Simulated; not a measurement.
Computed with an electronic-structure code on PBE0-D4/def2-TZVP structures; ΔE is electronic, products minus reactants. CCSD(T)/CBS adds triple-zeta CCSD(T) − MP2 to the extrapolated MP2 energy (def2 sets, frozen cores). This one scheme is used for every species. Functionals use def2-TZVPP. HSE06 is defined as in plane-wave codes. One conformer a species, not always the lowest.

`CC(C)BCl` + CH₃OH → `COBCl` + propane  (ligand exchange at a B–C bond)

```tsv
species	HSE06-D4 energy (Eh)
`CC(C)BCl`	-603.93984
CH₃OH	-115.63493
`COBCl`	-600.60243
`CCC`	-119.02681
```

Q: Work out ΔE.

A: ΔE = (-600.60243) + (-119.02681) − (-603.93984) − (-115.63493) = -0.05447 Eh = -34.2 kcal/mol. CCSD(T)/CBS gives -34.2 kcal/mol.

Q: What do rigid-rotor, harmonic-oscillator terms from PBE0-D4/def2-TZVP frequencies (298.15 K, 1 bar) make of the CCSD(T)/CBS value? (An estimate is asked.)

A: Computed: ΔZPE = +1.1 kcal/mol, ΔH = -33.4 kcal/mol, ΔS = -13 J/(mol·K), ΔG = -32.5 kcal/mol. Modes under 50 cm⁻¹ make the entropy rough.

Largest T1 diagnostic among the species: 0.012.

Leaving LDA and LC-ωPBE aside and taking each functional with its dispersion term where it has one, the values, not all of them listed here, spread over 3.4 kcal/mol, from CAM-B3LYP-D4 to revPBE-D4. The D4 term adds +1.5 kcal/mol with B3LYP and +0.9 kcal/mol with PBE0; it sums over pairs of atoms, weighted by their polarisabilities, and B3LYP, whose exchange is more repulsive, gets the larger term.

B3LYP here is the variant with VWN-RPA as its local correlation; programs differ in this.

Wall-clock times of runs on species here (6 to 13 atoms): revPBE-D4/def2-TZVPP single point (4 runs), 1.1 to 2.4 s each on 2 to 4 threads; HSE06-D4/def2-TZVPP single point, 2.4 s on 2 threads; B3LYP-D4/def2-TZVPP single point (4 runs), 1.6 to 5.5 s each on 2 to 4 threads; PBE0-D4/def2-TZVP vibrational analysis (4 runs), 29 s to 3.2 min each on 2 to 4 threads. The processor was Arm Neoverse V1 (where recorded). Some hosts were shared, so the times are rough. The program was a development build.
